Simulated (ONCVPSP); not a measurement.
How hard is this Np (Z = 93) ONCV potential?

* Element: neptunium (Np)
* Generator: ONCVPSP 4.0.1
* Type: optimised norm-conserving Vanderbilt (ONCV)
* Functional: PBEsol
* Relativity: scalar-relativistic
* Frozen core: [Xe] 4f14 5d10
* Valence charge: 15
* Reference configuration: 5f4 6s2 6p6 6d1 7s2
* Partial waves: 6s+7s: rc 2.20 bohr, ncon 4, nbas 9, qcut 5.2 1/bohr, 2 projectors; 6p: rc 3.05 bohr, ncon 3, nbas 6, qcut 5 1/bohr, 1 projector; 6d: rc 4.00 bohr, ncon 4, nbas 9, qcut 4.1 1/bohr, 1 projector; 5f: rc 1.55 bohr, ncon 4, nbas 8, qcut 11.5 1/bohr, 3 projectors, debl 3.2 Ha
* Local potential: polynomial inside 1.25 bohr (lpopt 5, dvloc0 -1 Ha)
* Core correction: Teter function, fcfact 3.25, rcfact 1.1

For each optimised wave give the share of its norm inside rc, the residual kinetic energy above qcut (Ha) and the cutoffs (Ha) for errors of 10, 1, 0.1 and 0.01 mHa per electron.

```csv
wave,norm inside rc,residual KE,10 mHa,1 mHa,0.1 mHa,0.01 mHa
6s,0.941,1.6e-05,7.9,10.3,12.0,16.7
7s,0.064,1.3e-05,6.3,9.6,11.8,14.6
6p,0.966,2.9e-08,3.9,5.0,6.1,7.8
6d,0.760,1.7e-08,3.4,4.7,5.7,6.5
5f,0.676,3.7e-07,40.0,48.2,54.8,59.8
f projector 2,0.099,2.0e-06,40.7,50.2,56.9,62.7
f projector 3,0.114,1.7e-05,45.7,54.8,61.8,69.3
```

The occupied waves need 48 Ha and 55 Ha for 1 and 0.1 mHa. Note: ghosts flagged at negative energy: s at -168.0 eV, p at -70.6 eV; GHOST(+) flagged for d at 4.3 eV. A true bound ghost makes a file unfit for plane-wave use. 2 of 4 tests not solved or not reliable.

The ONCVPSP run behind this took 5.1 s of wall time on one thread (processor not recorded).
